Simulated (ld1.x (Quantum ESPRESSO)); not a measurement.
# Which change was made? (Cm, PAW)

ld1.x (Quantum ESPRESSO) 7.5 input, shortened:

```
&input
   title='Cm', zed=96., rel=1, dft='PBE', iswitch=3,
   config='[Rn] 5f7 6d1 7s2 7p0'
 /
 &inputp
   pseudotype=3, lpaw=.true., tm=.true., lloc=-1, rcloc=1.85,
   nlcc=.true., rcore=1.50,
   which_augfun='BESSEL', rmatch_augfun=1.40
 /
8
6S  1  0   2.00   0.00  1.75  2.00  0.0
7S  2  0   2.00   0.00  1.75  2.00  0.0
6P  2  1   6.00   0.00  2.20  2.60  0.0
7P  3  1   0.00   0.00  2.20  2.60  0.0
6D  3  2   1.00   0.00  1.80  2.35  0.0
6D  3  2   0.00   0.50  1.80  2.35  0.0
5F  4  3   7.00   0.00  1.25  1.60  0.0
5F  4  3   0.00   1.40  1.25  1.60  0.0
 &test
   configts(1)='5f7 6s2 6p6 6d1 7s2 7p0'
 /
```

Cutoffs, loose and tight: the cutoffs (Ry, on a coarse ladder) from which the occupation-weighted sum of valence levels, in a spherical-Bessel basis at the reference potential, stays within 10 and 1 mRy of its value at 400 Ry. They do not see the model core or the augmentation charge, which bear on the density cutoff. Test errors are all-electron minus pseudo excitation energies from the reference, over the configurations 5f7 6s2 6p6 6d1 7s1 7p0; 5f7 6s2 6p6 6d1 7s0 7p0; 5f7 6s2 6p6 6d0 7s0 7p0; 5f6 6s2 6p6 6d2 7s2 7p0; 5f7 6s2 6p6 6d2 7s0 7p0; 5f7 6s2 6p6 6d1 7s1.5 7p0; 5f7 6s1 6p6 6d1 7s2 7p0; variants that change the core or the reference have their own tests. The largest error is taken over the tests solved by every variant that gives reliable tests at all, those not shown here included: 5f7 6s2 6p6 6d0 7s0 7p0; 5f7 6s2 6p6 6d1 7s0 7p0; 5f7 6s2 6p6 6d1 7s1 7p0.

The base gives: outcome: generated, overlap not positive; bound ghosts: not determined (overlap not positive); largest test error (meV): -18.

**Question.** After one change the result is: outcome: generated; cutoff, loose: 60 Ry; cutoff, tight: 110 Ry; bound ghosts: none; largest test error (meV): +77. Which change was it?
A. waves 6p (bound): rcut 2.20, rcutus 3.92 bohr; 7p (bound): rcut 2.20, rcutus 3.92 bohr
B. type TM; waves now 6s (bound): rc 2.00 bohr; 6p (bound): rc 2.60 bohr; 6d (bound): rc 2.35 bohr; 5f (bound): rc 1.60 bohr; local potential all-electron potential smoothed inside 1.20 bohr (lloc = -2)
C. local potential all-electron potential smoothed inside 1.80 bohr (lloc = -2)

**Answer.** A. The others give: local potential all-electron potential smoothed inside 1.80 bohr (lloc = -2) → outcome: generated; cutoff, loose: 60 Ry; cutoff, tight: 110 Ry; bound ghosts: none; largest test error (meV): -18 | type TM; waves now 6s (bound): rc 2.00 bohr; 6p (bound): rc 2.60 bohr; 6d (bound): rc 2.35 bohr; 5f (bound): rc 1.60 bohr; local potential all-electron potential smoothed inside 1.20 bohr (lloc = -2) → outcome: failed: run_pseudo: Errors in PS-KS equation. A file whose overlap is not positive is unfit for use, and its test errors describe a broken file.

Time and hardware: 4 timed runs behind this (1 unconverged or failed) lasted 0.87 to 5.5 s of wall time each, on one thread (processor not recorded).
